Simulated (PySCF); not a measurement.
A species of formula C3H11NOSi3 has this rotational fingerprint, computed with PBE0/pcSseg-1 in PySCF (dipole) on a GFN2-xTB geometry, gas phase:

```
Rotational constants : A = 1994, B = 797.4, C = 724.3 MHz
Dipole components    : |μa| = 0.43 D, |μb| = 1.16 D, |μc| = 0.05 D
Inertial defect      : -189.50 u·Å²
κ                    : -0.88
```

**Question.** Which structure is it? (One computed conformer of each.)
A. `[CH3:1][SiH2:2][O:3][Si@H:4]1[CH:5]=[CH:6][SiH2:7][NH:8]1` with C1–Si2–O3–Si4 -4°, Si2–O3–Si4–C5 -53°
B. `[CH3:1][NH:2][Si@@H:3]1[C:4](=[O:5])[SiH2:6][C@@H:7]1[SiH3:8]` with C1–N2–Si3–C4 170°, N2–Si3–C4–O5 83°, Si3–C4–Si6–C7 -9°, C4–Si6–C7–Si8 137°, N2–Si3–C7–Si6 98°
C. `[N:1]#[C:2][Si@H:3]([SiH3:4])[O:5][CH2:6][CH2:7][SiH3:8]` with C2–Si3–O5–C6 -55°, Si3–O5–C6–C7 177°, O5–C6–C7–Si8 179°
D. `[CH3:1][CH2:2][O:3][Si@H:4]([C:5]#[N:6])[SiH2:7][SiH3:8]` with C1–C2–O3–Si4 -171°, C2–O3–Si4–C5 -56°, O3–Si4–Si7–Si8 30°
E. `[NH2:1][CH2:2][C@@H:3]1[SiH2:4][SiH2:5][SiH2:6][C:7]1=[O:8]` with H–N1–C2–C3 -151° and 89°, N1–C2–C3–Si4 30°, C2–C3–Si4–Si5 -87°, C3–Si4–Si5–Si6 -9°, Si4–Si5–Si6–C7 -12°, Si5–Si6–C7–O8 -126°
F. `[N:1]#[C:2][CH2:3][SiH2:4][CH2:5][SiH2:6][O:7][SiH3:8]` with C2–C3–Si4–C5 -177°, C3–Si4–C5–Si6 59°, Si4–C5–Si6–O7 176°

**Answer.** A. It is C[SiH2]O[Si@H]1C=C[SiH2]N1, an asymmetric top, point group C1. The candidates at the same level (rigid rotor, commonest isotopes):

| SMILES | A (MHz) | B (MHz) | C (MHz) | μa (D) | μb (D) | μc (D) | Δ (u·Å²) | point group | rotor |
| --- | --- | --- | --- | --- | --- | --- | --- | --- | --- |
| C[SiH2]O[Si@H]1C=C[SiH2]N1 | 1994 | 797.4 | 724.3 | 0.43 | 1.16 | 0.05 | -189.50 | C1 | asymmetric top |
| CN[Si@@H]1C(=O)[SiH2][C@@H]1[SiH3] | 1345 | 1064 | 662.6 | 2.25 | 0.50 | 0.25 | -87.80 | C1 | asymmetric top |
| N#CC[SiH2]C[SiH2]O[SiH3] | 4588 | 347.6 | 333.8 | 4.74 | 0.84 | 1.11 | -50.08 | C1 | near-prolate asymmetric top |
| CCO[Si@H](C#N)[SiH2][SiH3] | 1094 | 803.7 | 561.9 | 0.53 | 2.91 | 2.03 | -191.26 | C1 | asymmetric top |
| NC[C@@H]1[SiH2][SiH2][SiH2]C1=O | 1300 | 1228 | 968.9 | 2.66 | 0.12 | 3.16 | -278.52 | C1 | asymmetric top |
| N#C[Si@H]([SiH3])OCC[SiH3] | 1804 | 473.0 | 395.7 | 1.26 | 2.98 | 1.23 | -71.42 | C1 | asymmetric top |

`N#C[Si@H]([SiH3])OCC[SiH3]` has C 45 % too low; `NC[C@@H]1[SiH2][SiH2][SiH2]C1=O` has B 54 % too high; `N#CC[SiH2]C[SiH2]O[SiH3]` has A 130 % too high; `CCO[Si@H](C#N)[SiH2][SiH3]` has A 45 % too low; `CN[Si@@H]1C(=O)[SiH2][C@@H]1[SiH3]` has B 33 % too high. No structure here is proved a minimum.

Time and hardware: 6 timed runs behind this (PBE0/pcSseg-1 NMR shielding; inputs of 19 atoms) took 39 s to 2.2 min of wall time each (median 56 s), on one thread of various AMD EPYC, Arm Neoverse and Intel Xeon processors (where recorded). Some hosts were shared, so the times are rough.
